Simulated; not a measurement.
The argon ion Ar+, configuration [Ne] 3s2 3p5.

All-electron calculation, non-relativistic Kohn-Sham, r2SCAN, spin-polarised, spherical densities, point nucleus; open shells are filled with parallel spins first; meta-GGA in the generalised Kohn-Sham scheme. Program: a radial shooting solver on a logarithmic mesh with Libxc functionals.

Energy parts (eV):
part                      energy
total                 -14338.317
kinetic                14322.753
electron-nucleus      -33903.963
Hartree                 6071.867
exchange-correlation    -828.974

Orbitals (lengths in bohr, moments of r in powers of bohr; r(max) is where P^2 peaks; r(90%) holds 90 % of the orbital's charge):
1s up: occ. 1; eigenvalue (eV) -3136.357; r(90%) 0.154; <r> 0.08621; r(max) 0.05655; <r^4> 0.0002572
1s down: occ. 1; eigenvalue (eV) -3136.056; r(90%) 0.154; <r> 0.08621; r(max) 0.05655; <r^4> 0.0002571
2s up: occ. 1; eigenvalue (eV) -314.3073; r(90%) 0.646; <r> 0.4146; r(max) 0.3400; <r^4> 0.07462
2s down: occ. 1; eigenvalue (eV) -314.1697; r(90%) 0.646; <r> 0.4147; r(max) 0.3401; <r^4> 0.07443
2p up: occ. 3; eigenvalue (eV) -247.2660; r(90%) 0.623; <r> 0.3766; r(max) 0.2817; <r^4> 0.06573
2p down: occ. 3; eigenvalue (eV) -246.9536; r(90%) 0.623; <r> 0.3767; r(max) 0.2819; <r^4> 0.06556
3s up: occ. 1; eigenvalue (eV) -38.2893; r(90%) 2.07; <r> 1.376; r(max) 1.169; <r^4> 7.832
3s down: occ. 1; eigenvalue (eV) -36.7916; r(90%) 2.09; <r> 1.385; r(max) 1.172; <r^4> 8.110
3p up: occ. 3; eigenvalue (eV) -23.2101; r(90%) 2.39; <r> 1.543; r(max) 1.262; <r^4> 13.89
3p down: occ. 2; eigenvalue (eV) -21.8183; r(90%) 2.43; <r> 1.562; r(max) 1.268; <r^4> 14.86

The highest occupied level is 3p down at -21.818 eV. The density falls to 0.001 e/bohr^3 at r = 3.42 bohr. Virial ratio -V/T = 2.00109. The spin density at the nucleus is 0.1450 e/bohr^3 (1s -0.2138, 2s 0.1983, 3s 0.1605), a Fermi contact field of 7.6 T. The electron density at the nucleus is 3844 e/bohr^3.

Time and hardware: the calculation behind this took 0.1 s of wall time on one thread (processor not recorded).
